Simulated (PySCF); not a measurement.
Lowest empty level (eV) of eight compounds of closed-shell metals: PBE beside CAM-B3LYP, computed with PySCF for isolated molecules in the bases named; differences from unrounded values. The eight are the first of their class met in an unordered collection, after screening for sound electronic states; none was chosen by its value. Each molecule has one DFT geometry for both levels.

```
molecule                                                                                                                                            basis  CAM-B3LYP
----------------------------------------------------------------------------------------------------------------------------------------------  ---------  ---------
Al(Cl)(Me)(SMe) (C2H6AlClS), SMILES C[S][Al]([Cl])[CH3]                                                                                         def2-TZVP       0.34
AlClH₂Se₂, SMILES [SeH][Al]([SeH])[Cl]                                                                                                          def2-TZVP      -0.15
BrClGaHO, SMILES [OH][Ga]([Cl])[Br]                                                                                                             def2-TZVP      -0.75
Al(F)(Me)2(NH3) (C₂H₉AlFN), SMILES N.[Al]([CH3])([CH3])[F] (of its parts, which are bonded in the computed structure), neutral, multiplicity 1  def2-TZVP       0.55
Al(NHMe)(OH)2 (CH6AlNO2), SMILES [NH]([Al]([OH])[OH])C                                                                                          def2-TZVP       0.68
C₂H₈AlN, SMILES C[N](C)[AlH2]                                                                                                                   def2-TZVP       0.12
AlH₆NO₂Si, SMILES N[SiH2][Al]([OH])[OH]                                                                                                         def2-TZVP       0.53
Mg(H)(iPr) (C₃H₈Mg), SMILES C[CH](C)[MgH]                                                                                                       def2-TZVP       0.38
```

**Question.** Estimate the PBE values and say how PBE differs from CAM-B3LYP over the set. (The exact figures need the calculation; the answer reports its results.)

**Answer.** 
```
molecule                                                                                                                                          PBE  difference
----------------------------------------------------------------------------------------------------------------------------------------------  -----  ----------
Al(Cl)(Me)(SMe) (C2H6AlClS), SMILES C[S][Al]([Cl])[CH3]                                                                                         -1.38       -1.71
AlClH₂Se₂, SMILES [SeH][Al]([SeH])[Cl]                                                                                                          -1.89       -1.75
BrClGaHO, SMILES [OH][Ga]([Cl])[Br]                                                                                                             -2.62       -1.87
Al(F)(Me)2(NH3) (C₂H₉AlFN), SMILES N.[Al]([CH3])([CH3])[F] (of its parts, which are bonded in the computed structure), neutral, multiplicity 1  -1.00       -1.55
Al(NHMe)(OH)2 (CH6AlNO2), SMILES [NH]([Al]([OH])[OH])C                                                                                          -1.00       -1.67
C₂H₈AlN, SMILES C[N](C)[AlH2]                                                                                                                   -1.52       -1.64
AlH₆NO₂Si, SMILES N[SiH2][Al]([OH])[OH]                                                                                                         -1.23       -1.75
Mg(H)(iPr) (C₃H₈Mg), SMILES C[CH](C)[MgH]                                                                                                       -1.05       -1.43
```
PBE lies below CAM-B3LYP in 8 and above it in 0 of the eight; the mean signed difference is -1.67 and the largest -1.87 eV.
